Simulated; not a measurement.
Reactions of `CN(C)[Si]Br`.

Gas-phase electronic energies from the program, PBE0-D4/def2-TZVP geometries. CCSD(T)/CBS adds triple-zeta CCSD(T) − MP2 to the extrapolated MP2 energy (def2 sets, frozen cores). This one scheme is used for every species. Open shells (•) are unrestricted, without spin–orbit coupling. Elements past krypton have def2 core potentials. For Br, In outer-core shells are correlated without core-valence functions, which leaves a few kJ/mol of doubt a bond. Scalar relativity is left out up to krypton. One conformer a species, not always the lowest.

Q: Order these by ΔE at CCSD(T)/CBS, lowest first. (Best estimate.)
A. `CN(C)[Si]Br` + H₂O → `O[Si]Br` + `CNC`
B. `CN(C)[Si]Br` + `N[SiH](F)F` → `F[Si]Br` + `CN(C)[SiH](N)F`
C. `CN(C)[Si]Br` + HCl → `CN(C)[Si]Cl` + HBr
D. `CN(C)[Si]Br` → `C[N]C`• + `[Si]Br`•
E. `CN(C)[Si]Br` + `C[N](C)[In]([NH2])[OH]` → `CN(C)[Si]N(C)C` + `[NH2][In]([OH])[Br]`
F. `CN(C)[Si]Br` + H–F → `CN(C)[Si]F` + HBr
G. `CN(C)[Si]Br` + NH₃ → `CN(C)[Si]N` + HBr

A: E (-76.3 kJ/mol), F (-31.8 kJ/mol), A (-14.7 kJ/mol), C (+1.9 kJ/mol), B (+41.5 kJ/mol), G (+54.1 kJ/mol), D (+416.8 kJ/mol).

Largest T1 diagnostic: 0.015, for `C[N](C)[In]([NH2])[OH]`.

Wall-clock times of runs on species here: PBE0-D4/def2-TZVP vibrational analysis (17 runs), 0.8 s to 3.4 min each. They ran on 2 to 4 threads of various AMD EPYC, Arm Neoverse and Intel Xeon processors (where recorded), plus one NVIDIA H100 GPU for 2 of the runs. Some shared hosts and GPUs; development build.
